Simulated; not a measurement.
A set of 12 reactions (group exchange), with CCSD(T)/CBS values in kJ/mol:

| reaction | ΔE |
| --- | --- |
| `[SiH3]I` + `FBO[SiH3]` → `FBO[SiH2][SiH3]` + HI | 88.9 |
| `N#[C][AlH2]` + `CO[SiH3]` → `CO[SiH2][AlH2]` + `C#N` | 80.0 |
| `CB(Cl)[SeH]` + `[SeH][SiH]([SeH])[SeH]` → `[SeH][Si]([SeH])([SeH])[SeH]` + `CBCl` | 7.7 |
| `[SiH3]BCl` + `[Cl][GeH3]` → `[SiH3][BH][GeH2][Cl]` + HCl | 92.6 |
| `[GaH2][B]1B[SiH2]1` + `BC` → `C[BH][GaH2]` + `B1B[SiH2]1` | 55.8 |
| `C[SiH](Br)Br` + `BOC1CO1` → `BO[SiH](C)Br` + `BrC1CO1` | -9.0 |
| `[CH3][Sn]([SH])([Cl])[Cl]` + `C/N=C(\C)O` → `[CH3][Sn]([OH])([Cl])[Cl]` + `C/N=C(\C)S` | 48.4 |
| `CC(=O)[SeH]` + `[SiH3]BCl` → `[SiH3]B(Cl)[SeH]` + `CC=O` | -92.3 |
| `C#C[SiH2]B(C)F` + `C=CCC#N` → `C#C[SiH2]C#N` + `C=CCB(C)F` | -78.5 |
| `[CH3][AlH][CH2]S` + `[BH2][AlH2]` → `[BH2][AlH][AlH][CH3]` + CH₃SH | 12.8 |
| `CBOC(C)=O` + `[SiH3]BCl` → `CBB([SiH3])Cl` + `CC(=O)O` | 119.3 |
| `N[SiH2][CH2][GeH2][NH2]` + `C=COC` → `[NH2][GeH2][CH2][SiH3]` + `C=C(N)OC` | 90.5 |

Gas-phase electronic energies from the program, PBE0-D4/def2-TZVP geometries. CCSD(T)/CBS adds triple-zeta CCSD(T) − MP2 to the extrapolated MP2 energy (def2 sets, frozen cores). This one scheme is used for every species. Double bonds are as drawn, so ΔE can hold a change between cis and trans. DFT in def2-TZVPP. Elements past krypton have def2 core potentials. For Br, Ga, Ge, I, Se, Sn outer-core shells are correlated without core-valence functions, which leaves a few kJ/mol of doubt a bond. Scalar relativity is left out up to krypton. Each species was taken in one conformer, which may not be the lowest. Close contacts that the SMILES don't draw, and that count in the energies: S···Al 2.50 Å in `[CH3][AlH][CH2]S`.

(1) Give the mean, mean absolute and largest difference (level minus CCSD(T)/CBS, kJ/mol) for: PBE-D4, r2SCAN-D4, PBE0-D4, ωB97M-V, B2PLYP, HF/def2-TZVPP, MP2/def2-TZVPP, SCS-MP2/def2-TZVPP, CCSD(T)/def2-TZVPP, HF/def2-QZVPP, SCS-MP2/def2-QZVPP, HF/CBS(def2), MP2/CBS(def2), CCSD/CBS(def2). (Best estimate.)

The largest T1 diagnostic in the set is 0.015, for `[GaH2][B]1B[SiH2]1` (customary mark 0.02).

CCSD(T)/CBS is a level of theory with its own doubt, and the functionals carry their triple-zeta basis error, so these figures describe this set and don't rank the functionals.

Answers

(1) The program gave:
```
             level  mean  mean absolute  largest
            PBE-D4  -3.9           10.6    -18.7
         r2SCAN-D4   0.1            5.4     10.5
           PBE0-D4  -2.0            8.5     13.7
           ωB97M-V   2.3            4.6     12.5
            B2PLYP   1.6            3.4      8.9
     HF/def2-TZVPP   5.5            9.8     18.2
    MP2/def2-TZVPP   3.0            5.5     11.0
SCS-MP2/def2-TZVPP   2.7            5.4     11.0
CCSD(T)/def2-TZVPP   0.2            2.4     -6.9
     HF/def2-QZVPP   5.6           10.1     17.5
SCS-MP2/def2-QZVPP   2.7            5.5     11.0
      HF/CBS(def2)   5.7           10.2     17.7
     MP2/CBS(def2)   2.8            6.1     14.6
    CCSD/CBS(def2)   0.1            1.2     -3.0
```

Wall times of runs on species here (2 to 15 atoms): PBE-D4/def2-TZVPP single point (46 runs), 0.25 to 13 s each on 2 to 4 threads, plus one NVIDIA H100 GPU for 2 of the runs; r2SCAN-D4/def2-TZVPP single point (46 runs), 0.6 to 15 s each on 2 to 4 threads, plus one NVIDIA H100 GPU for 2 of the runs; CCSD(T)/def2-QZVPP single point (9 runs), 0.95 s to 3.7 min each on 2 to 4 threads, plus one NVIDIA H100 GPU for 3 of the runs; wB97M-V/def2-TZVPP single point (46 runs), 0.8 to 38 s each on 2 to 4 threads, plus one NVIDIA H100 GPU for 2 of the runs; PBE0-D4/def2-TZVP relaxation (46 runs), 0.65 s to 8.1 min each on 2 to 4 threads, plus one NVIDIA H100 GPU for 3 of the runs; PBE0-D4/def2-TZVP vibrational analysis (36 runs), 1.5 s to 6.1 min each on 2 to 4 threads, plus one NVIDIA H100 GPU for one of the runs. They ran on various AMD EPYC, Arm Neoverse and Intel Xeon processors (where recorded). Some hosts and some GPUs were shared with other jobs. The program was a development build.
